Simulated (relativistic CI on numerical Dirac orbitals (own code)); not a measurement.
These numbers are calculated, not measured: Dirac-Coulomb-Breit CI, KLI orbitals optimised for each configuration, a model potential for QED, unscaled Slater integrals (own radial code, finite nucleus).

The strongest absorption lines from the ground level of an ion, among the configurations computed and to levels below about 3390 eV (vacuum wavelength in Å, gf): 6.2895 (0.12), 8.5653 (0.73), 8.6284 (0.015), 9.2475 (0.64), 10.128 (0.59), 25.175 (3.3), 31.262 (0.51), 36.679 (0.002).

**Question.** Which ion is it?
A. Hs LXIII
B. Cf LIII
C. Lr LVIII
D. Lr LVI

**Answer.** C. Lr LVIII has 46 electrons and the ground level 4s2 4p6 4d10 1S_0; the strongest line goes to 4s2 4p6 4d9 4f 1P°_1. The pattern of lines fixes the number of electrons, and along that sequence the line energies rise steadily with the charge (about as its square where n changes within one kind of shell, about linearly where n is kept but much faster in heavy ions where fine structure, which grows about as Z⁴, sets the gap, and irregularly where shells cross), which fixes Z. Configurations outside the model, such as inner-shell arrays, can give stronger lines. At this charge energies of transitions that change n are usually good to better than 1 %, and those within a shell (Δn = 0) to a few per cent.

LS names give the leading component of a level, which can be under half, so a name can repeat, a term be missing and a line seem to break the LS rules.

Timing: the calculation behind this took 3.4 s of wall time on one thread of Arm Neoverse N1. The host was shared with other jobs, which can slow a run.
